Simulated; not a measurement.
Reactions of `[GeH3][SiH]1BO1`.

Gas-phase electronic energies from the program, PBE0-D4/def2-TZVP geometries. CCSD(T)/CBS adds triple-zeta CCSD(T) − MP2 to the extrapolated MP2 energy (def2 sets, frozen cores). This one scheme is used for every species. Functionals use def2-TZVPP. For Ga, Ge outer-core shells are correlated without core-valence functions, which leaves a few kJ/mol of doubt a bond. Scalar relativity is left out up to krypton. Each species was taken in one conformer, which may not be the lowest.

```
                                                                  reaction  MP2/CBS(def2) (kJ/mol)  r2SCAN-D4 (kJ/mol)
 `[GeH3][SiH]1BO1` + `FC[SiH](F)F` → `F[SiH]1BO1` + `F[SiH](F)[CH2][GeH3]`                    -255                -226
`[GeH3][SiH]1BO1` + `O[SiH](Cl)Cl` → `Cl[SiH](Cl)[O][GeH3]` + `B1O[SiH2]1`                     -25                 -15
            `[GeH3][SiH]1BO1` + `BOC=C` → `BO[C](=C)[GeH3]` + `B1O[SiH2]1`                      34                  46
    `[GeH3][SiH]1BO1` + `CN[SiH2]F` → `C[N]([GeH3])[SiH2]F` + `B1O[SiH2]1`                       6                  21
   `[GeH3][SiH]1BO1` + `[SiH3][GaH2]` → `[GaH2][GeH3]` + `[SiH3][SiH]1BO1`                      -6                  -6
   `[GeH3][SiH]1BO1` + `CN(C)[SiH3]` → `[SiH3][SiH]1BO1` + `C[N](C)[GeH3]`                      62                  60
   `[GeH3][SiH]1BO1` + `B[Si](F)(F)F` → `B[SiH]1BO1` + `F[Si](F)(F)[GeH3]`                      -5                 -20
       `[GeH3][SiH]1BO1` + `[OH][GeH3]` → `[GeH3][O][GeH3]` + `B1O[SiH2]1`                     -14                  -5
                          `[GeH3][SiH]1BO1` + CH₃OH → `OC[SiH]1BO1` + GeH₄                      33                  31
     `[GeH3][SiH]1BO1` + `BCN[SiH3]` → `[SiH3]N[CH2][GeH3]` + `B[SiH]1BO1`                      50                  46
```

Give the CCSD(T)/CBS values in the same order. (Estimate.)

The program gave: -239, -22, 38, 11, -6, 59, -8, -10, 34, 46 kJ/mol.

Largest T1 diagnostic: 0.021, for `B[SiH]1BO1`.

Wall times of runs on species here (5 to 13 atoms): PBE0-D4/def2-TZVPP single point (26 runs), 0.4 to 11 s each on 2 to 4 threads, plus one NVIDIA H100 GPU for one of the runs; PBE0-D4/def2-TZVP vibrational analysis (22 runs), 11 s to 3.4 min each on 2 to 4 threads, plus one NVIDIA H100 GPU for one of the runs. They ran on various AMD EPYC, Arm Neoverse and Intel Xeon processors (where recorded). Some hosts and some GPUs were shared, so the times are rough. The program was a development build.
